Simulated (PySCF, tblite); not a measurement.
Isomers of C7H15 (doublet state). Method: GFN2-xTB as coded in tblite; computed harmonic values from a numerical Hessian at the method's own geometry, unscaled. The method is semi-empirical: single wavenumbers can be off by several per cent or more. One conformer each. Open shells enter through the occupations alone, without spin polarisation, and single modes of such species can be off by tens of per cent.

Electronic energies: B3LYP/pcH-1 single points on the GFN2-xTB geometries (PySCF, gas phase).

| SMILES | electronic energy, lowest = 0 (kJ/mol) |
| --- | --- |
| [CH2][C@@H](CC)C(C)C | 30.1 |
| CC[C@H](C)[C](C)C | 0.0 |
| [CH2]CCC(C)(C)C | 26.5 |

How do GFN2-xTB zero-point energies change the relative energies?

| SMILES | ZPE (kJ/mol) | of it from modes above 1550 cm⁻¹ | electronic (kJ/mol) | with ZPE, lowest = 0 (kJ/mol) | lowest mode (cm⁻¹) | rings |
| --- | --- | --- | --- | --- | --- | --- |
| CC[C@H](C)[C](C)C | 523.9 | 268.1 | 0.0 | 0.0 | 45 | 0 |
| [CH2]CCC(C)(C)C | 523.3 | 272.0 | 26.5 | 25.8 | 47 | 0 |
| [CH2][C@@H](CC)C(C)C | 524.0 | 271.3 | 30.1 | 30.2 | 60 | 0 |

The zero-point energies span 0.7 kJ/mol, from `[CH2]CCC(C)(C)C` to `[CH2][C@@H](CC)C(C)C`. The order is unchanged.

And how do the electronic energies of GFN2-xTB itself compare?

`CC[C@H](C)[C](C)C` 0.0; `[CH2]CCC(C)(C)C` 37.0; `[CH2][C@@H](CC)C(C)C` 40.7 kJ/mol, lowest = 0. Against the energies above, taken from the same isomer `CC[C@H](C)[C](C)C`, the largest difference is 10.6 kJ/mol.

What do entropy and thermal enthalpy add at 298.15 K and 1 bar (rigid rotor, harmonic oscillator, one conformer each)?

```
              SMILES  point group  symmetry number  S (J/(mol K))  H − H(0) (kJ/mol)  ZPE + H − H(0) − TS (kJ/mol)
   CC[C@H](C)[C](C)C           C1                1          424.4              30.11                         427.5
     [CH2]CCC(C)(C)C           Cs                1          409.7              29.26                         430.4
[CH2][C@@H](CC)C(C)C           C1                1          403.6              28.86                         432.5
```

S holds R ln(2S + 1) for the spin.

Wall times with 22 atoms in the input: PySCF (3 runs), 78 s to 1.7 min each. They ran on one thread of Arm Neoverse V2. Each time covers all that its run computed. The hosts were shared with other jobs.
